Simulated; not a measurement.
Nb III, configuration [Kr] 4d3. Calculated with a radial shooting solver on a logarithmic mesh with Libxc functionals: scalar-relativistic Kohn-Sham, LDA (Slater exchange, Perdew-Wang correlation), spin-unpolarised, spherical densities, finite nucleus; Fermi nuclear charge, rms radius 4.324 fm.

Normalised radial functions P(r) = r R(r), r in bohr:

| r | 3d | 5p |
|---|---|---|
| 0.001228 | 0.0000 | 0.0002 |
| 0.001637 | 0.0000 | 0.0004 |
| 0.002201 | 0.0000 | 0.0006 |
| 0.002936 | 0.0000 | 0.0011 |
| 0.003916 | 0.0001 | 0.0018 |
| 0.005223 | 0.0002 | 0.0031 |
| 0.007022 | 0.0005 | 0.0052 |
| 0.009365 | 0.0012 | 0.0086 |
| 0.01249 | 0.0027 | 0.0141 |
| 0.01679 | 0.0060 | 0.0228 |
| 0.0224 | 0.0132 | 0.0356 |
| 0.02988 | 0.0280 | 0.0533 |
| 0.03985 | 0.0581 | 0.0757 |
| 0.05357 | 0.1181 | 0.1001 |
| 0.07145 | 0.2243 | 0.1169 |
| 0.0953 | 0.4002 | 0.1127 |
| 0.1281 | 0.6687 | 0.0702 |
| 0.1709 | 0.9983 | -0.0139 |
| 0.2279 | 1.3224 | -0.1170 |
| 0.304 | 1.5166 | -0.1815 |
| 0.4087 | 1.4626 | -0.1395 |
| 0.5451 | 1.1547 | 0.0200 |
| 0.7271 | 0.7196 | 0.2162 |
| 0.9775 | 0.3271 | 0.3065 |
| 1.304 | 0.1050 | 0.1812 |
| 1.739 | 0.0213 | -0.1223 |
| 2.319 | 0.0024 | -0.4472 |
| 3.118 | 0.0001 | -0.6088 |
| 4.159 | 0.0000 | -0.5150 |
| 5.547 | 0.0000 | -0.2809 |
| 7.458 | 0.0000 | -0.0891 |
| 9.947 | 0.0000 | -0.0155 |

3d: eigenvalue -214.38 eV, 0 radial nodes, <r> = 0.433 bohr, 90 % of the charge inside 0.695 bohr. 5p (empty): eigenvalue -12.332 eV, 3 radial nodes at r = 0.164, 0.529, 1.57 bohr, <r> = 3.59 bohr, 90 % of the charge inside 5.20 bohr.

Time and hardware: the run behind this needed 0.07 s of wall time on one thread (processor not recorded).
